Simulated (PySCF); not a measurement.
H$_{4}$F$_{2}$GaN (SMILES N.[F][GaH][F]), singlet, geometry from GFN2-xTB (such geometries of metal compounds can be far from the true shape); PySCF with PBE0/6-31G.

Starting point, a job that works:

PySCF was given this input:
```python
from pyscf import gto, scf, dft

mol = gto.Mole()
mol.atom = '''
    Ga    0.08781740   -0.27134753    0.34393349
    H     0.84220170   -1.34366563    1.06206363
    F     0.32623103    1.38399714    0.86604622
    F    -1.52402718   -0.64938773   -0.22841044
    N     0.71106185    0.26808500   -1.64981840
    H     0.88037754   -0.44503057   -2.35523585
    H     1.48756085    0.92707319   -1.64210400
    H    -0.12974680    0.78531652   -1.91665494
'''
mol.basis = '6-31g'
mol.verbose = 4
mol.build()

mf = dft.RKS(mol)
mf.xc = 'pbe0'
mf.kernel()
```

It converges to -2180.91841 Eh.

Edit:
```diff
 mf = dft.RKS(mol)
-mf.xc = 'pbe0'
+mf.xc = '0.25*HF + PBE, PBE'
 mf.kernel()
```

Question: What does the program do after this edit?

Answer: The exchange weights add up to more than one. The run ends without an error, but with the wrong result: -2206.42141 Eh against -2180.91841 Eh for the correct input (-25.50 Eh). Signs: functional in use 0.25*HF + PBE, PBE in place of pbe0.

Edit:
```diff
 mf = dft.RKS(mol)
-mf.xc = 'pbe0'
+mf.xc = '25*HF + 0.75*PBE, PBE'
 mf.kernel()
```

Question: What happens when this is run?

Answer: Exact exchange was typed in per cent. The run ends without an error, but with the wrong result: -5049.11608 Eh against -2180.91841 Eh for the correct input (-2868.20 Eh). Signs: functional in use 25*HF + 0.75*PBE, PBE in place of pbe0.

Edit:
```diff
 mf = dft.RKS(mol)
-mf.xc = 'pbe0'
+mf = mf.define_xc_('0.25*HF + 0.75*PBE, PBE', xctype='GGA')
 mf.kernel()
```

Question: What does the program do after this edit?

Answer: The hybrid was given through define_xc_ with an HF term. The run ends without an error, but the exact-exchange term is dropped: -2155.58689 Eh against -2180.91841 Eh for the correct input.
